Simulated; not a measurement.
Fr33+, configuration [Kr] 4d10 4f8.

Calculated with a radial shooting solver on a logarithmic mesh with Libxc functionals: non-relativistic Kohn-Sham, LDA (Slater exchange, Perdew-Wang correlation), spin-unpolarised, spherical densities, point nucleus; relativity is left out, which matters for an element this heavy.

Energy parts (hartree):
total: -21914.6003
kinetic: 21909.5971
electron-nucleus: -49745.6564
Hartree: 6264.4011
exchange-correlation: -342.9421

Orbitals (lengths in bohr, moments of r in powers of bohr):
| orbital | occ. | eigenvalue (hartree) | <r^2> | <r^4> |
|---|---|---|---|---|
| 1s | 2 | -3324.988 | 0.0004043 | 4.115e-07 |
| 2s | 2 | -603.2542 | 0.006235 | 0.00006498 |
| 2p | 6 | -583.9740 | 0.004583 | 0.00004039 |
| 3s | 2 | -178.7644 | 0.03766 | 0.002096 |
| 3p | 6 | -169.4946 | 0.03443 | 0.001825 |
| 3d | 10 | -152.1699 | 0.02618 | 0.001177 |
| 4s | 2 | -70.40838 | 0.1613 | 0.03636 |
| 4p | 6 | -66.19510 | 0.1608 | 0.03680 |
| 4d | 10 | -58.42415 | 0.1567 | 0.03650 |
| 4f | 8 | -48.01164 | 0.1387 | 0.03151 |
| 5s | 0 | -37.07703 | 0.5232 | 0.3663 |
| 5p | 0 | -35.16738 | 0.5403 | 0.3935 |

The highest occupied level is 4f at -1306.5 eV. The density falls to 0.001 e/bohr^3 at r = 1.11 bohr. Virial ratio -V/T = 2.00023. The electron density at the nucleus is 4.733e+05 e/bohr^3. For comparison, the ionisation energy in NIST's Atomic Spectra Database is 1320 eV (theoretical). In exact Kohn-Sham theory the highest level is minus the ionisation energy, but local and semilocal functionals leave it too shallow, through self-interaction and a potential that decays too fast; potentials with the right tail come closer.

Beside tabulated values, note that spin-unpolarised runs miss the spin-polarisation part of the exchange energy of open shells.

Cost: the calculation behind this took 0.13 s on one thread (processor not recorded).
